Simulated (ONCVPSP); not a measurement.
**Pseudopotential generation for terbium (Tb): ONCV, PBEsol, scalar-relativistic.**

ONCVPSP 4.0.1 was run on this input:

```
# ATOM AND REFERENCE CONFIGURATION
# atsym  z   nc   nv     iexc    psfile
  Tb 65.00   10    4  -116133      upf
#
#   n    l    f
    1    0    2.00
    2    0    2.00
    2    1    6.00
    3    0    2.00
    3    1    6.00
    3    2   10.00
    4    0    2.00
    4    1    6.00
    4    2   10.00
    4    3    8.00
    5    0    2.00
    5    1    6.00
    5    2    1.00
    6    0    2.00
#
# PSEUDOPOTENTIAL AND OPTIMIZATION
# lmax
    2
#
#   l,   rc,      ep,       ncon, nbas, qcut
    0    2.15    0.00    4    8    6.50
    1    1.90    0.00    4    8    6.50
    2    3.60    0.00    3    7    3.70
#
# LOCAL POTENTIAL
# lloc, lpopt,  rc(5),   dvloc0
    4    5    1.70   -1.00
#
# VANDERBILT-KLEINMAN-BYLANDER PROJECTORs
# l, nproj, debl
    0    3    3.40
    1    3    0.30
    2    1    3.80
#
# MODEL CORE CHARGE
# icmod, fcfact, rcfact
    3    3.00    1.45
#
# LOG DERIVATIVE ANALYSIS
# epsh1, epsh2, depsh
   -3.00    5.00    0.02
#
# OUTPUT GRID
# rlmax, drl
    6.00    0.01
#
# TEST CONFIGURATIONS
# ncnf
    4
# nvcnf
#   n    l    f
    4
    5    0    2.00
    5    1    6.00
    5    2    1.00
    6    0    1.00
#
    4
    5    0    2.00
    5    1    6.00
    5    2    1.00
    6    0    0.00
#
    4
    5    0    2.00
    5    1    6.00
    5    2    0.00
    6    0    0.00
#
    4
    5    0    2.00
    5    1    6.00
    5    2    0.00
    6    0    2.00
#
```

Command:

```bash
oncvpsp.x < Tb.dat > Tb.out
```

Resulting log (shortened: citation, most of the input echo, consistency checks and plot data are left out):

```
ONCVPSP  (Optimized Norm-Conservinng Vanderbilt PSeudopotential)
scalar-relativistic version 4.0.1

#   n    l    f        energy (Ha)
    1    0    2.00    -1.9053534E+03
    2    0    2.00    -3.1607246E+02
    2    1    6.00    -2.8090530E+02
    3    0    2.00    -7.0321692E+01
    3    1    6.00    -5.9478848E+01
    3    2   10.00    -4.5347187E+01
    4    0    2.00    -1.4131439E+01
    4    1    6.00    -1.0556451E+01
    4    2   10.00    -5.6503627E+00
    4    3    8.00    -3.3090582E-01
    5    0    2.00    -1.8852384E+00
    5    1    6.00    -1.0253612E+00
    5    2    1.00    -8.9881268E-02
    6    0    2.00    -1.5494944E-01

Reference configufation results
  iterations    33
  all-electron total energy (Ha)   -1.17048616D+04

Begin loop to  construct optimized pseudo wave functions
and semi-local pseudopoentials for all angular momenta

   Wellstate for l =  0  n =  8
     eigenvalue =   3.2451
     asymptotic potential =   3.7451
     half-point radius =  3.7554

Calculating optimized projector #   1

 for l=   0

    Fraction of norm inside rc  0.958066
    Optimizing pswf for qcut=   6.50 a_B^-1,  ecut=  21.14 Ha
    Residual kinetic energy error=  1.17D-07 Ha

    Energy error per electron        Cutoff
         Ha          eV             Ha
         0.01000     0.27211        9.65
         0.00100     0.02721       13.02
         0.00010     0.00272       15.72
         0.00001     0.00027       17.88

Calculating optimized projector #   2

 for l=   0

    Fraction of norm inside rc  0.065208
    Optimizing pswf for qcut=   6.50 a_B^-1,  ecut=  21.14 Ha
    Residual kinetic energy error=  1.85D-07 Ha

    Energy error per electron        Cutoff
         Ha          eV             Ha
         0.01000     0.27211        6.89
         0.00100     0.02721       11.73
         0.00010     0.00272       15.14
         0.00001     0.00027       17.63

Calculating optimized projector #   3

 for l=   0

    Fraction of norm inside rc  0.137482
    Optimizing pswf for qcut=   6.50 a_B^-1,  ecut=  21.14 Ha
    Residual kinetic energy error=  1.91D-05 Ha

    Energy error per electron        Cutoff
         Ha          eV             Ha
         0.01000     0.27211       12.67
         0.00100     0.02721       16.75
         0.00010     0.00272       19.46
         0.00001     0.00027       23.86

WARNING wellstate: negative energy specified for n= 6 l=  1
WARNING scattering state with energy  0.25000000
WARNING will be used for the first projector

   Wellstate for l =  1  n =  6
     eigenvalue =   0.2500
     asymptotic potential =   0.7500
     half-point radius =  4.1444

   Wellstate for l =  1  n =  7
     eigenvalue =   0.5500
     asymptotic potential =   1.0500
     half-point radius =  6.7106

Calculating optimized projector #   1

 for l=   1

    Fraction of norm inside rc  0.780320
    Optimizing pswf for qcut=   6.49 a_B^-1,  ecut=  21.08 Ha
    Residual kinetic energy error=  1.13D-05 Ha

    Energy error per electron        Cutoff
         Ha          eV             Ha
         0.01000     0.27211        7.99
         0.00100     0.02721       14.93
         0.00010     0.00272       18.20
         0.00001     0.00027       22.39

Calculating optimized projector #   2

 for l=   1

    Fraction of norm inside rc  0.097988
    Optimizing pswf for qcut=   6.49 a_B^-1,  ecut=  21.08 Ha
    Residual kinetic energy error=  1.08D-05 Ha

    Energy error per electron        Cutoff
         Ha          eV             Ha
         0.01000     0.27211        5.34
         0.00100     0.02721       13.99
         0.00010     0.00272       18.03
         0.00001     0.00027       21.46

Calculating optimized projector #   3

 for l=   1

    Fraction of norm inside rc  0.051587
    Optimizing pswf for qcut=   6.49 a_B^-1,  ecut=  21.08 Ha
    Residual kinetic energy error=  8.21D-06 Ha

    Energy error per electron        Cutoff
         Ha          eV             Ha
         0.01000     0.27211        4.94
         0.00100     0.02721       13.19
         0.00010     0.00272       17.66
         0.00001     0.00027       20.80

Calculating optimized projector #   1

 for l=   2

    Fraction of norm inside rc  0.765291
    Optimizing pswf for qcut=   3.70 a_B^-1,  ecut=   6.85 Ha
    Residual kinetic energy error=  8.19D-06 Ha

    Energy error per electron        Cutoff
         Ha          eV             Ha
         0.01000     0.27211        3.96
         0.00100     0.02721        5.04
         0.00010     0.00272        5.97
         0.00001     0.00027        7.56

Construct Vanderbilt / Kleinmman-Bylander projectors

B matrix Hermiticity error, ll=   0
   1   2    1.4873E-04
   1   3    5.8621E-04
   2   3   -1.5188E-04

  Orthonormal projector coefficients  1.0427E+01  2.3605E+00  3.1397E-01

B matrix Hermiticity error, ll=   1
   1   2    1.3665E-04
   1   3   -1.2747E-04
   2   3    1.2189E-05

  Orthonormal projector coefficients  2.6748E+01  4.9184E+00  9.1301E-01

Model core correction analysis
  based on d2Exc/dn_idn_j

d2excae - all-electron derivatives

   -2.561786D-02   -2.248606D-02   -8.118969D-03   -1.542893D-03
   -2.248605D-02   -2.279552D-02   -1.172669D-02   -2.793580D-03
   -8.118900D-03   -1.172651D-02   -1.785274D-02   -1.604543D-02
   -1.542785D-03   -2.793231D-03   -1.603996D-02   -2.537780D-02

d2excps - pseudofunction derivatives with no core correction

   -4.179116D-02   -3.162672D-02   -8.130626D-03   -2.782558D-03
   -3.162779D-02   -2.963567D-02   -1.250614D-02   -3.449153D-03
   -8.130417D-03   -1.250552D-02   -2.126355D-02   -1.713399D-02
   -2.782903D-03   -3.448784D-03   -1.712869D-02   -2.580556D-02

rms 2nd derivative error    5.561149E-03

rmatch, rhocmatch    1.1242    5.0653

Teter function model core charge with specified parameters

d2excps - pseudofunction derivatives with core correction

   -2.747053D-02   -2.341818D-02   -7.196590D-03   -1.827006D-03
   -2.341811D-02   -2.382814D-02   -1.171643D-02   -3.000018D-03
   -7.196234D-03   -1.171585D-02   -2.108963D-02   -1.709661D-02
   -1.826889D-03   -2.999629D-03   -1.709117D-02   -2.572083D-02

rms 2nd derivative error    1.145381E-03

Pseudoatom total energy  -37.878037

Diagnostic tests using Vanderbilt-Kleinman-Bylander pseudopotentials
  1 or more projectors used as specified by nproj input data

   l    rcore       rmatch      e in        delta e   norm test  slope test

   0   2.1578548   2.2233719  -1.8852384   0.0000013   1.0001505   1.0001426
   0   2.1578548   2.2233719  -0.1549494   0.0000015   1.0000253   1.0000206
   0   2.1578548   2.2233719   3.2450506   0.0000103   1.0003444   1.0003444

   1   1.9031132   1.9608958  -1.0253612  -0.0000034   1.0001060   1.0001175
   1   1.9031132   1.9608958   0.2500000   0.0000041   1.0002640   1.0002640
   1   1.9031132   1.9608958   0.5500000   0.0000079   1.0002845   1.0002845

   2   3.6095126   3.7191052  -0.0898813  -0.0000125   0.9999859   0.9998894

 Testing for bound ghosts
   n   l    E NL Schr. Eq   E Basis Diag.   E Cutoff

   1   0       -1.885237       -1.885237     75.40
   2   0       -0.154948       -0.127031     75.40

   2   1       -1.025365       -1.025321    109.24

   3   2       -0.089894       -0.089603     14.15

 Testing for highly-localized positive-energy ghosts
       l    <radius>/rc     E Basis Diag.   E Cutoff

       0        0.354380        9.173704     75.40  WARNING - GHOST(+)

       1        0.781033       93.583362    109.24  WARNING - GHOST(+)

       2        0.287216        6.646663     14.15  WARNING - GHOST(+)

Test configuration 0

   n   l     f        eae           eps        diff
   1   0  2.0000-1905.35335039
   2   0  2.0000 -316.07245909
   2   1  6.0000 -280.90530196
   3   0  2.0000  -70.32169210
   3   1  6.0000  -59.47884772
   3   2 10.0000  -45.34718712
   4   0  2.0000  -14.13143911
   4   1  6.0000  -10.55645052
   4   2 10.0000   -5.65036269
   4   3  8.0000   -0.33090582
   5   0  2.0000   -1.88523840   -1.88523713    1.27D-06
   5   1  6.0000   -1.02536119   -1.02536456   -3.37D-06
   5   2  1.0000   -0.08988127   -0.08989381   -1.25D-05
   6   0  2.0000   -0.15494944   -0.15494796    1.47D-06

    Total energies and differences
      AE_ref= -1.17048616D+04  AE_tst= -1.17048616D+04  dif=  0.00D+00
      PS_ref= -3.78780366D+01  PS_tst= -3.78780366D+01  dif=  5.68D-14
      PSP excitation error= -5.68D-14

Test configuration 1

   n   l     f        eae           eps        diff
   1   0  2.0000-1905.59061245
   2   0  2.0000 -316.30854960
   2   1  6.0000 -281.14146397
   3   0  2.0000  -70.55744400
   3   1  6.0000  -59.71460797
   3   2 10.0000  -45.58293430
   4   0  2.0000  -14.36729013
   4   1  6.0000  -10.79232119
   4   2 10.0000   -5.88621547
   4   3  8.0000   -0.56662435
   5   0  2.0000   -2.12124782   -2.12482556   -3.58D-03
   5   1  6.0000   -1.26106810   -1.26364542   -2.58D-03
   5   2  1.0000   -0.30765172   -0.30821223   -5.61D-04
   6   0  1.0000   -0.34638656   -0.34652762   -1.41D-04

    Total energies and differences
      AE_ref= -1.17048616D+04  AE_tst= -1.17046128D+04  dif=  2.49D-01
      PS_ref= -3.78780366D+01  PS_tst= -3.76290924D+01  dif=  2.49D-01
      PSP excitation error= -1.20D-04

Test configuration 2

   n   l     f        eae           eps        diff
   1   0  2.0000-1905.86865515
   2   0  2.0000 -316.58481592
   2   1  6.0000 -281.41785195
   3   0  2.0000  -70.83281461
   3   1  6.0000  -59.98999639
   3   2 10.0000  -45.85835753
   4   0  2.0000  -14.64287827
   4   1  6.0000  -11.06797774
   4   2 10.0000   -6.16190809
   4   3  8.0000   -0.84196350
   5   0  2.0000   -2.39700708   -2.40675714   -9.75D-03
   5   1  6.0000   -1.53510341   -1.54219163   -7.09D-03
   5   2  1.0000   -0.55642524   -0.55730317   -8.78D-04

    Total energies and differences
      AE_ref= -1.17048616D+04  AE_tst= -1.17041641D+04  dif=  6.98D-01
      PS_ref= -3.78780366D+01  PS_tst= -3.71799847D+01  dif=  6.98D-01
      PSP excitation error= -5.12D-04

Test configuration 3

psatom: WARNING lschvkbb convergence error n,l,iter=   3   2   4
ea(ii),et,emin,emax -9.781835E-02 -1.076002E-01 -1.076002E-01 -1.076002E-01
run_config: WARNING for fully non-local PS atom, stg. 1
 WARNING no output for configuration 4

Test configuration 4

   n   l     f        eae           eps        diff
   1   0  2.0000-1905.67333422
   2   0  2.0000 -316.39477836
   2   1  6.0000 -281.22761498
   3   0  2.0000  -70.64148338
   3   1  6.0000  -59.79866933
   3   2 10.0000  -45.66748292
   4   0  2.0000  -14.45168563
   4   1  6.0000  -10.87700743
   4   2 10.0000   -5.97151178
   4   3  8.0000   -0.65162564
   5   0  2.0000   -2.20651146   -2.20214185    4.37D-03
   5   1  6.0000   -1.34017248   -1.33689634    3.28D-03
   6   0  2.0000   -0.38074340   -0.38034303    4.00D-04

    Total energies and differences
      AE_ref= -1.17048616D+04  AE_tst= -1.17046418D+04  dif=  2.20D-01
      PS_ref= -3.78780366D+01  PS_tst= -3.76600716D+01  dif=  2.18D-01
      PSP excitation error=  1.87D-03
```

The run took about 5.6 s on one core of a shared server CPU.
